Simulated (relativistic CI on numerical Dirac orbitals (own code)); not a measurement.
# One change at a time: Ds92+

Base calculation: Dirac-Coulomb-Breit CI, separate exchange-only KLI orbitals for each configuration, model QED (radiative potential, 1s self-energy scaled to tabulated hydrogen-like ionisation energies), unscaled Slater integrals.

Configurations in the expansion (outside the closed core [Ne]): 3s2.3p6, 3s2.3p5.3d, 3s.3p6.3d, 3s2.3p5.4s, 3s2.3p5.4p, 3s2.3p5.4d, 3s2.3p5.4f, 3s.3p6.4s, 3s.3p6.4p, 3p6.3d.4p, 3s2.3p5.5s, 3s.3p6.4d, 3s.3p6.4f, 3s2.3p5.5p, 3s2.3p5.5d, 3s2.3p5.5f, 3s2.3p5.5g, 3s2.3p5.6s, 3s2.3p5.6p, 3s.3p6.5s, 3s2.3p5.6d, 3s.3p6.5p, 3p6.3d2, 3p5.3d3, 3p5.3d2.4s, 3p5.3d2.4p, 3p5.3d2.4d, 3p5.3d2.4f, 3p6.3d.4s, 3p5.3d.4s2, 3p5.3d.4s.4p, 3p5.3d.4s.4d, 3p5.3d.4s.4f. Double excitations out of closed p, d and f shells are left out; levels of such configurations are missing from the list, as are those of other unlisted configurations, and high levels can miss mixing partners. These lack a partner that the ground configuration has and come out too high: 3s2.3p5.5s, 3s2.3p5.5p, 3s2.3p5.5d, 3s2.3p5.5f, 3s2.3p5.5g.

Variants: (1) P86 correlation estimate; (2) QED terms removed; (3) one mean potential for all configurations. Shifts of the energy above 3s2.3p6 1S_0, in eV, for the lowest level and the first level of each name with at least 55 % of one term (blank where a level changes its place among those of its configuration and J or its character, or is not in the variant):

| Level | Base | Δ(1) | Δ(2) | Δ(3) |
| --- | --- | --- | --- | --- |
| 3s2.3p6 1S_0 | 0.00 | 0.00 | 0.00 | 0.00 |
| 3s2.3p5.3d 3P°_0 | 402.93 | +0.48 | +5.24 | -1.03 |
| 3s2.3p5.3d 3P°_1 | 423.98 | +0.48 | +5.23 | -1.03 |
| 3s2.3p5.3d 3F°_4 | 899.70 | +0.48 | +4.33 | -1.03 |
| 3s2.3p5.3d 3D°_3 | 928.13 | +0.48 | +4.33 | -1.03 |
| 3s2.3p5.3d 1P°_1 | 976.75 | +0.48 | +4.33 | -1.04 |
| 3s2.3p5.3d 3F°_2 | 3054.38 | +0.48 | +6.22 | -1.02 |
| 3s.3p6.3d 3D_1 | 3471.78 | +0.61 | +23.97 | -0.88 |
| 3s.3p6.3d 3D_2 | 3484.98 | +0.61 | +23.97 | -0.88 |
| 3s.3p6.3d 3D_3 | 3958.15 | +0.61 | +23.05 | -0.89 |
| 3s.3p6.3d 1D_2 | 3984.11 | +0.61 | +23.07 | -0.89 |
| 3s2.3p5.4s 3P°_2 | 5543.73 | +1.73 | -4.40 | -2.92 |
| 3s2.3p5.4s 1P°_1 | 5551.08 | +1.73 | -4.38 | -2.89 |
| 3s2.3p5.4p 3D_3 | 6732.21 | +1.74 | +2.53 | -2.65 |
| 3s2.3p5.4p 1P_1 | 6732.30 | +1.74 | +2.53 | -2.65 |
| 3s2.3p5.4p 3P_2 | 6742.70 | +1.74 | +2.54 | -2.62 |
| 3s2.3p5.4p 1S_0 | 6779.08 | +1.74 | +2.50 | -2.49 |
| 3s2.3p5.4d 3P°_0 | 6918.54 | +1.87 | +4.77 | -2.85 |
| 3s2.3p5.4d 3P°_1 | 6926.73 | +1.87 | +4.77 | -2.84 |
| 3p6.3d2 3F_2 | 6971.20 | +1.13 | +48.49 | -1.69 |
| 3p6.3d2 3P_0 | 7015.74 | +1.13 | +48.49 | -1.66 |
| 3s2.3p5.4d 3F°_4 | 7121.76 | +1.87 | +4.42 | -2.81 |

At this charge energies of transitions that change n are usually good to better than 1 %, and those within a shell (Δn = 0) to a few per cent.

Ionisation energy from the two ground configurations alone: base 14847.3 eV; QED terms removed 14852.4 eV. The NIST ASD value (theoretical) is 14800 eV.

LS names give the leading component of a level, which can be under half, so a name can repeat, a term be missing and a line seem to break the LS rules.

Time and hardware: 4 timed runs behind this took 1.4 to 5 s of wall time each, on one thread of Arm Neoverse V1. The hosts were shared with other jobs, which can slow a run.
